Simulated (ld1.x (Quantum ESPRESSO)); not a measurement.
The numbers below are computed, except where a source is named.
# Pseudopotentials across the periodic table

Generated with ld1.x 7.5 (TM, RRKJ, ultrasoft, PAW), atompaw 4.2 or ONCVPSP 4.0.1. The cutoff is in Ry: for ld1.x and atompaw files where the sum of valence levels is converged to 10 mRy in a Bessel basis, for ONCV files where the hardest occupied wave has 1 mHa per electron of residual kinetic energy. The error is the largest all-electron minus pseudo excitation energy over each file’s own four to seven test configurations (ionisations up to +4, promotions, holes and added fractions of an electron), all of which were solved. The labels leave out finer settings (local radius, basis sizes, second energies), which also bear on the numbers. Spin-polarised tests are not counted. The rows are a selection from randomly drawn settings: files with unsolved tests, undetermined cutoffs or missed reference levels are left out.

| element | potential | cutoff (Ry) | largest error (meV) | bound ghosts |
| --- | --- | --- | --- | --- |
| C | RRKJ, PBE, scalar-relativistic, rc 1.10/1.70/1.50 (spd), local smoothed, core correction no, reference 2s2 2p2 | 50 | +479 | none |
| F | ultrasoft, PBE, non-relativistic, rc 0.55/1.35/1.10 (spd), local smoothed, core correction no, reference 2s2 2p3.5 | 120 | +539 | none |
| P | ultrasoft, PBEsol, non-relativistic, rc 1.80/1.45/1.65 (spd), local smoothed, core correction no, reference 3s2 3p3 | 10 | +49 | none |
| Ti | TM semilocal, PW91, scalar-relativistic, rc 2.00/3.40/1.50 (spd), local d, core correction yes, reference 3d2 4s1 4p1 | 80 | -457 | none |
| As | RRKJ, Wu–Cohen, scalar-relativistic, rc 1.60/1.65 (sp), local s, core correction no, reference 4s2 4p1 | 35 | +5.3 | none |
| Cd | PAW, PBE, scalar-relativistic, rc 2.10/3.05/1.25 (spd), local smoothed, core correction yes, reference 4d10 5s1 5p0 | 70 | -129 | none |
| Te | ultrasoft, PBE, scalar-relativistic, rc 1.75/1.95/2.10 (spd), local smoothed, core correction no, reference 5s1 5p5 | 12 | -42 | none |
| Cf | PAW, LDA (PZ), scalar-relativistic, rc 1.80/2.25/2.85/1.15 (spdf), local smoothed, core correction yes, reference 5f10 6s2 6p6 6d1 7s1 7p0 | 160 | -77 | none |

Task: Fill in the row for Ru: TM, LDA (PZ), scalar-relativistic, rc 1.25/1.35/1.65/1.50 (spdf), local smoothed, core correction yes, reference 4s2 4p6 4d6 5s0 5p0.

Result: cutoff 100 Ry, largest error +96 meV, bound ghosts: none.

Timing: 9 timed runs behind this took 0.7 to 3 s of wall time each (median 1.6 s), on one thread (processor not recorded).
